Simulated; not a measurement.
Reactions of `O[SiH](F)[SiH2]F`.

Isolated molecules relaxed with PBE0-D4/def2-TZVP; ΔE leaves out vibrations. CBS: MP2 limit from def2 TZ/QZ plus the TZ coupled-cluster correction, frozen cores. This one scheme is used for every species. Elements past krypton have def2 core potentials. For Ga, I outer-core shells are correlated without core-valence functions, which leaves a few kJ/mol of doubt a bond. Scalar relativity is left out up to krypton. Each species was taken in one conformer, which may not be the lowest.

**Question.** Order these by ΔE at CCSD(T)/CBS, lowest first. (An estimate is asked.)
A. `O[SiH](F)[SiH2]F` + `BCS` → `BCS[SiH2]F` + `O[SiH2]F`
B. `O[SiH](F)[SiH2]F` + H–F → `F[SiH2][SiH](F)F` + H₂O
C. `O[SiH](F)[SiH2]F` → `O[SiH](F)F` + `[SiH2]`
D. `O[SiH](F)[SiH2]F` + H₂ → `O[SiH](F)[SiH3]` + H–F
E. `O[SiH](F)[SiH2]F` + `[CH3][Ga]([F])[I]` → `O[SiH](F)[SiH2]I` + `[CH3][Ga]([F])[F]`
F. `O[SiH](F)[SiH2]F` + `F[SiH](F)S` → `F[SiH2][SiH](F)F` + `O[SiH](F)S`
G. `O[SiH](F)[SiH2]F` + HI → `O[SiH](F)I` + `F[SiH3]`
H. `O[SiH](F)[SiH2]F` → `F[SiH2]O[SiH2]F`

**Answer.** H (-153.2 kJ/mol), G (-114.3 kJ/mol), A (-94.0 kJ/mol), B (-37.2 kJ/mol), F (-1.9 kJ/mol), E (+69.3 kJ/mol), D (+94.2 kJ/mol), C (+176.2 kJ/mol).

Largest T1 diagnostic: 0.014, for `[SiH2]`.

Wall times of runs on species here (2 to 11 atoms): PBE0-D4/def2-TZVP relaxation (20 runs), 0.15 s to 7.6 min each; PBE0-D4/def2-TZVP vibrational analysis (20 runs), 0.15 s to 6.1 min each. They ran on 2 to 4 threads of various AMD EPYC and Arm Neoverse processors (where recorded). Some hosts were shared with other jobs. The program was a development build.
